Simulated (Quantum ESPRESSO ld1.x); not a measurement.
All-electron atom: U29+ in [Kr] 4d10 4f14 5s2 5p1 (the NIST ground configuration). Calculated with ld1.x of Quantum ESPRESSO 7.5: scalar-relativistic Kohn-Sham, LDA (Slater exchange, Perdew-Zunger correlation), spin-polarised, spherical densities, point nucleus; open shells are filled with parallel spins first.

Normalised radial functions P(r) = r R(r), r in bohr:

r          5s down  5d down
0.000625    0.1221   0.0000
0.000716    0.1337   0.0000
0.0008203   0.1460   0.0000
0.0009474   0.1601   0.0000
0.001085    0.1742   0.0000
0.001244    0.1891   0.0001
0.001425    0.2046   0.0001
0.001632    0.2207   0.0001
0.00187     0.2371   0.0002
0.00216     0.2546   0.0003
0.002474    0.2707   0.0004
0.002835    0.2860   0.0005
0.003248    0.2997   0.0008
0.003721    0.3113   0.0011
0.004263    0.3197   0.0016
0.004923    0.3239   0.0023
0.00564     0.3220   0.0032
0.006462    0.3131   0.0046
0.007404    0.2956   0.0066
0.008482    0.2678   0.0093
0.009718    0.2285   0.0131
0.01113     0.1764   0.0185
0.01286     0.1067   0.0263
0.01473     0.0275   0.0366
0.01688    -0.0627   0.0506
0.01934    -0.1606   0.0692
0.02215    -0.2603   0.0938
0.02538    -0.3537   0.1258
0.02931    -0.4339   0.1689
0.03358    -0.4790   0.2196
0.03847    -0.4809   0.2802
0.04408    -0.4284   0.3498
0.0505     -0.3148   0.4254
0.05786    -0.1420   0.5016
0.06682     0.0899   0.5730
0.07655     0.3253   0.6188
0.0877      0.5336   0.6279
0.1005      0.6647   0.5842
0.1151      0.6712   0.4742
0.1319      0.5237   0.2918
0.1523      0.2053   0.0275
0.1745     -0.1963  -0.2636
0.1999     -0.6009  -0.5506
0.2291     -0.8914  -0.7761
0.2624     -0.9616  -0.8795
0.3007     -0.7547  -0.8139
0.3445     -0.2921  -0.5621
0.3978      0.3622  -0.1207
0.4558      0.9720   0.3887
0.5222      1.4141   0.8844
0.5982      1.5865   1.2579
0.6854      1.4786   1.4270
0.7852      1.1693   1.3676
0.9068      0.7641   1.1060
1.039       0.4289   0.7719
1.19        0.2000   0.4571
1.364       0.0760   0.2262
1.562       0.0229   0.0916
1.79        0.0053   0.0297
2.067       0.0008   0.0068
2.368       0.0001   0.0013
2.713       0.0000   0.0002
3.109       0.0000   0.0000

5s down: eigenvalue -1009.6 eV, 4 radial nodes at r = 0.0154, 0.0634, 0.164, 0.368 bohr, <r> = 0.615 bohr, 90 % of the charge inside 0.857 bohr. 5d down (empty): eigenvalue -755.43 eV, 2 radial nodes at r = 0.154, 0.411 bohr, <r> = 0.716 bohr, 90 % of the charge inside 1.01 bohr.

Timing: the run behind this took 0.85 s of wall time on one thread (processor not recorded).
